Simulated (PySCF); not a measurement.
Computed with PBE-D3(BJ)/def2-TZVP // PBE0-D4/def2-SVP in PySCF. Gas-phase values, no solvent. One relaxed conformer stands for a flexible species; it need not be the lowest. Excitations are Tamm–Dancoff values on a coarser integration grid. The basis has no diffuse functions, so Rydberg states are missing or too high.

Reference species (SMILES): `C[CH2][Sn]([O]C)([O]C)[O]C` (neutral, multiplicity 1).

```json
{
  "HOMO": "-5.92 eV",
  "S1 excitation (TDA)": "4.32 eV"
}
```

Changed species: `C[O][Sn]([O]C)([O]C)[O]C` (0 of 4 OCH3 replaced by C2H5; the reference has 1 of 4 OCH3 replaced by C2H5).

Q: Give the shifts of the HOMO and S1 excitation (TDA).

A: the HOMO falls by 0.42 eV, to -6.34 eV; the S1 excitation (TDA) decreases by 0.52 eV, to 3.80 eV.
